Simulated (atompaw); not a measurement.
# Plane-wave convergence, PAW (atompaw) potential for Es

einsteinium, PAW, made with atompaw 4.2.0.5 (PBEsol, scalar-relativistic). Core [Xe] 4f14 5d10 5f10, reference 6s2 6p6 6d1 7s2 7p0. Waves: 6s (bound): rc 2.20 bohr; 7s (bound): rc 2.75 bohr; 6p (bound): rc 2.45 bohr; 7p (bound, empty): rc 2.75 bohr; 6d (bound): rc 2.35 bohr; 6d channel at 4.35 Ry: rc 2.35 bohr. Local part: ultrasoft scheme with l = 3 at 1 Ry, radius 2.40 bohr. Core correction: smooth core density matched at 1.60 bohr. Augmentation charge: gaussian compensation charge, radius 2.15 bohr; PAW radius 2.75 bohr; waves and projectors: custom polynom vanderbiltortho.

The pseudo-atom Hamiltonian at the reference potential is diagonalised in spherical Bessel functions j_l(qr) that vanish at 20 bohr, with q² up to the cutoff. All-electron valence levels (Ry): 6s -4.5768, 7s -0.3535, 6p -2.0353, 7p -0.0785, 6d -0.1271.

Q: How do the lowest levels (Ry) of each channel move with the cutoff, and are there ghosts?

A:

| cutoff (Ry) | s #1 | s #2 | s #3 | p #1 | p #2 | d #1 | d #2 | f #1 | Σ f·Δε (mRy) |
| --- | --- | --- | --- | --- | --- | --- | --- | --- | --- |
| 8 | -4.5464 | -0.3531 | -0.0023 | -1.9812 | -0.0776 | -0.1065 | 0.0555 | 0.0975 | 406.8 |
| 10 | -4.5725 | -0.3532 | -0.0024 | -2.0251 | -0.0783 | -0.1204 | 0.0545 | 0.0975 | 77.2 |
| 12 | -4.5753 | -0.3533 | -0.0024 | -2.0334 | -0.0783 | -0.1256 | 0.0541 | 0.0975 | 16.2 |
| 15 | -4.5754 | -0.3534 | -0.0024 | -2.0339 | -0.0784 | -0.1268 | 0.0540 | 0.0975 | 11.6 |
| 21 | -4.5766 | -0.3535 | -0.0024 | -2.0350 | -0.0784 | -0.1270 | 0.0540 | 0.0975 | 2.3 |
| 25 | -4.5767 | -0.3535 | -0.0024 | -2.0353 | -0.0784 | -0.1270 | 0.0540 | 0.0975 | 0.6 |
| 30 | -4.5767 | -0.3535 | -0.0024 | -2.0353 | -0.0784 | -0.1271 | 0.0540 | 0.0975 | 0.5 |
| 35 | -4.5768 | -0.3535 | -0.0024 | -2.0353 | -0.0784 | -0.1271 | 0.0540 | 0.0975 | 0.2 |
| 400 | -4.5768 | -0.3535 | -0.0024 | -2.0353 | -0.0784 | -0.1271 | 0.0540 | 0.0975 | 0.0 |

Result: no extra level below or beside the all-electron valence levels (s, p, d, f tested); 10 mRy is reached at 18 Ry and 1 mRy at 25 Ry.

Run time: the atompaw run behind this took 23 s of wall time on one thread (processor not recorded).
